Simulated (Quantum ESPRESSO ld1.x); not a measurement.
ld1.x (Quantum ESPRESSO 7.5) input

```
 &input
    atom='Es',
    iswitch=1,
    rel=2,
    dft='PZ',
    config='[Ne] 3s2 3p5',
    rel_dist='energy',
    verbosity='high',
    lsmall=.true.,
    prefix='ld1',
    max_out_wfc=37,
    file_charge='ld1.rho',
 /
```

Output:

```
     Program LD1 v.7.5 starts

     --------------------------- All-electron run ----------------------------

     dirac relativistic calculation

     atomic number is 99.00
     dft =PZ   lsd =0 sic =0 latt =0  beta=0.20 tr2=1.0E-14
     Exchange-correlation= PZ
                           (   1   1   0   0   0   0   0)
     mesh =2151 r(mesh) =  99.97100 a.u. xmin = -8.00 dx = 0.00800
     1 Ry =  13.60569312 eV, c = 137.03599908

     n l j   nl                  e(Ry)          e(Ha)          e(eV)
     Spin orbit split results
     1 0 0.5 1S 1( 2.00)  -10778.326646670   -5389.163323335-146646.6047340
     2 0 0.5 2S 1( 2.00)   -2514.950104396   -1257.475052198 -34217.6393401
     2 1 0.5 2P 1( 2.00)   -2454.546663196   -1227.273331598 -33395.8086555
     2 1 1.5 2P 1( 4.00)   -2039.753476065   -1019.876738033 -27752.2598419
     3 0 0.5 3S 1( 2.00)    -992.721387330    -496.360693665 -13506.6625526
     3 1 0.5 3P 1( 2.00)    -970.410504431    -485.205252216 -13203.1075266
     3 1 1.5 3P 1( 3.00)    -858.376382977    -429.188191488 -11678.8056508
     Averaged results
     1 0     1S 1( 2.00)  -10778.326646670   -5389.163323335-146646.6047340
     2 0     2S 1( 2.00)   -2514.950104396   -1257.475052198 -34217.6393401
     2 1     2P 1( 6.00)   -2178.017871775   -1089.008935888 -29633.4427798
     3 0     3S 1( 2.00)    -992.721387330    -496.360693665 -13506.6625526
     3 1     3P 1( 5.00)    -895.721090128    -447.860545064 -12186.9062761

     final scf error:  2.8E-15 reached in  14 iterations

     Etot =  -50150.818774 Ry,  -25075.409387 Ha, -682336.650099 eV

     Ekin =   68757.232479 Ry,   34378.616239 Ha,  935489.805096 eV
     Encl = -122571.296349 Ry,  -61285.648175 Ha,-1667667.443813 eV
     Eh   =    4158.565454 Ry,    2079.282727 Ha,   56580.165399 eV
     Exc  =    -495.320357 Ry,    -247.660179 Ha,   -6739.176780 eV

     normalization and overlap integrals

     s(1S/1S) =  1.000000  <r> =   0.0122  <r2> =    0.0002  r(max) =   0.0070
     LC norm =  0.84782485 + SC norm =  0.15217515 =  1.00000000
     s(1S/2S) = -0.000000
     s(1S/3S) = -0.000000
     s(2S/2S) =  1.000000  <r> =   0.0498  <r2> =    0.0030  r(max) =   0.0430
     LC norm =  0.96311171 + SC norm =  0.03688829 =  1.00000000
     s(2S/3S) = -0.000000
     s(2P/2P) =  1.000000  <r> =   0.0399  <r2> =    0.0020  r(max) =   0.0307
     LC norm =  0.96312700 + SC norm =  0.03687300 =  1.00000000
     s(2P/3P) =  0.000000
     s(2P/2P) =  1.000000  <r> =   0.0509  <r2> =    0.0031  r(max) =   0.0397
     LC norm =  0.96964559 + SC norm =  0.03035441 =  1.00000000
     s(2P/3P) =  0.000000
     s(3S/3S) =  1.000000  <r> =   0.1242  <r2> =    0.0178  r(max) =   0.1178
     LC norm =  0.98568803 + SC norm =  0.01431197 =  1.00000000
     s(3P/3P) =  1.000000  <r> =   0.1153  <r2> =    0.0156  r(max) =   0.1087
     LC norm =  0.98579756 + SC norm =  0.01420244 =  1.00000000
     s(3P/3P) =  1.000000  <r> =   0.1321  <r2> =    0.0203  r(max) =   0.1255
     LC norm =  0.98757391 + SC norm =  0.01242609 =  1.00000000

     LC charge = 16.33240241 + SC charge =  0.66759759 = 17.00000000

     ------------------------ End of All-electron run ------------------------
```

Run on one thread of a shared host, so times are rough (Intel(R) Xeon(R) Processor @ 2.60GHz): 0.45 s of CPU time, 1.1 s wall, 14 iterations on 2151 mesh points.
